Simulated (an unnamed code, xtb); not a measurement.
**Two isomers of C5H5BOS**

Structure I is `O=CC1=CC=CB1S`, a singlet and structure II is `O=CC1=CB(S)C=C1`, a singlet. Both are isolated molecules in the gas phase, relaxed with PBE0-D3(BJ)/def2-SVP; the shapes shown needn't be the lowest conformers.

I (Å):

| atom | x (Å) | y (Å) | z (Å) |
| --- | --- | --- | --- |
| C | 2.1603 | -0.2536 | 3.1228 |
| C | 1.8131 | -1.0398 | 1.9329 |
| C | 1.6876 | -2.3914 | 1.9451 |
| C | 1.3297 | -2.9404 | 0.6110 |
| C | 1.2086 | -1.9697 | -0.3195 |
| B | 1.5114 | -0.6205 | 0.4412 |
| O | 2.3668 | -0.7204 | 4.2194 |
| S | 1.5317 | 1.0459 | -0.1668 |
| H | 2.2282 | 0.8527 | 2.9588 |
| H | 1.8330 | -3.0106 | 2.8360 |
| H | 1.1897 | -4.0128 | 0.4445 |
| H | 0.9515 | -2.1570 | -1.3637 |
| H | 1.2119 | 0.7804 | -1.4532 |

II (Å):

```
atom    x (Å)    y (Å)    z (Å)
   C  -1.2064  -2.9126   0.5677
   C  -0.0660  -2.0368   0.8780
   C   0.7579  -2.1699   1.9423
   C   1.3845  -0.2137   0.4969
   C   0.3097  -0.8682   0.0159
   B   1.7984  -0.9826   1.8024
   O  -1.9237  -2.7640  -0.3919
   S   3.1592  -0.5597   2.8611
   H  -1.3702  -3.7461   1.2970
   H   0.6532  -2.9591   2.6908
   H   3.0048  -1.5466   3.7716
   H   1.8223   0.6653   0.0216
   H  -0.2653  -0.6324  -0.8837
```

Runs give these differences E(II) − E(I): GFN2-xTB +4.99 kJ/mol; HF/STO-3G −2.11 kJ/mol (at GFN2-xTB geometries); r2SCAN-D4/def2-SVP −1.06 kJ/mol (at GFN2-xTB geometries).

Problem. Estimate E(II) − E(I) at the level CCSD(T)/def2-SVP + ΔMP2/def2-TZVPP.

Solution. Too close to call at this level: CCSD(T)/def2-SVP + ΔMP2/def2-TZVPP gives E(II) − E(I) = −4.96 kJ/mol.

Level by level:

```csv
level,geometry,E(II) − E(I) (kJ/mol),departure from the last row (kJ/mol),"job, with rough time for the two"
GFN2-xTB,GFN2-xTB,+4.99,+9.95,optimisation
HF/STO-3G,GFN2-xTB,−2.11,+2.85,"single point, 1.1 s"
r2SCAN-D4/def2-SVP,GFN2-xTB,−1.06,+3.90,"single point, 5.6 s"
PBE0-D3(BJ)/def2-SVP,PBE0-D3(BJ)/def2-SVP,−1.05,+3.91,"optimisation, 97 s"
HF/def2-SVP,PBE0-D3(BJ)/def2-SVP,−2.55,+2.41,part of the CCSD(T) run
MP2/def2-SVP,PBE0-D3(BJ)/def2-SVP,−5.15,−0.19,part of the CCSD(T) run
CCSD(T)/def2-SVP,PBE0-D3(BJ)/def2-SVP,−4.54,+0.42,single point
CCSD(T)/def2-SVP + ΔMP2/def2-TZVPP,PBE0-D3(BJ)/def2-SVP,−4.96,,"single point, 2 min"
```

As drawn, both hold the same kinds of bond in the same numbers.

GFN2-xTB puts the two in the other order. r2SCAN-D4/def2-SVP, PBE0-D3(BJ)/def2-SVP find them nearly level. The largest departure from CCSD(T)/def2-SVP + ΔMP2/def2-TZVPP is that of GFN2-xTB, 9.95 kJ/mol. The last row adds to CCSD(T) the change of the MP2 difference between the two basis sets, here −0.42 kJ/mol.

With thermal terms from frequencies at re-optimised GFN2-xTB minima (ideal gas, soft modes damped towards free rotors, one conformer each, 298.15 K, 1 atm): the zero-point term adds +0.07 kJ/mol; ΔH is −5.06 and ΔG −4.06 kJ/mol.

The correlated steps freeze 12 core orbitals. Codes used: unnamed code, xtb 6.7.1; the last row on 2 threads of Intel(R) Xeon(R) Platinum 8488C (Sapphire Rapids) on a shared host.
